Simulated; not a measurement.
Reaction (cleavage of the B–Si bond): `C[SiH](N)BF` + `BO` → `BOBF` + `C[SiH2]N`

Program: an electronic-structure code. Geometries: PBE0-D4/def2-TZVP. ΔE: electronic, gas phase. CBS: MP2 limit from def2 TZ/QZ plus the TZ coupled-cluster correction, frozen cores. This one scheme is used for every species. DFT in def2-TZVPP. B3LYP here is the variant with VWN-RPA as its local correlation; programs differ in this. One conformer a species, not always the lowest.

Question: Is it downhill or uphill in electronic energy at CCSD(T)/CBS, and by how much? (An estimate is asked.)

Answer: Computed: Downhill: ΔE = -157.6 kJ/mol.

Question: What do these levels give: PBE-D4, B3LYP-D4, ωB97X-V, B2PLYP, PBE, PBE0, B3LYP, HF/def2-TZVPP, SCS-MP2/def2-TZVPP, CCSD(T)/def2-TZVPP, MP2/def2-QZVPP, MP2/CBS(def2)? (Best estimate.)

Answer: Computed: PBE-D4 -139.4, B3LYP-D4 -156.9, ωB97X-V -154.6, B2PLYP -162.3, PBE -141.2, PBE0 -150.4, B3LYP -159.8, HF/def2-TZVPP -182.9, SCS-MP2/def2-TZVPP -164.5, CCSD(T)/def2-TZVPP -157.8, MP2/def2-QZVPP -164.2, MP2/CBS(def2) -163.6 kJ/mol.

Largest T1 diagnostic among the species: 0.014.

From PBE to PBE0 (25 % exact exchange), in def2-TZVPP and without D4, ΔE moves by −9.1 kJ/mol. In def2-TZVPP, CCSD(T) changes the Hartree–Fock value by +25.1 kJ/mol (the triples alone add +2.9 kJ/mol) and MP2 changes it by +19.1 kJ/mol.

Wall-clock times of runs on species here (5 to 12 atoms): PBE-D4/def2-TZVPP single point (4 runs), 0.75 to 2.6 s each on 2 to 4 threads; PBE0-D4/def2-TZVP vibrational analysis (3 runs), 13 to 96 s each on 2 threads. The processor was Arm Neoverse V1 (where recorded). Some hosts were shared with other jobs. The program was a development build.
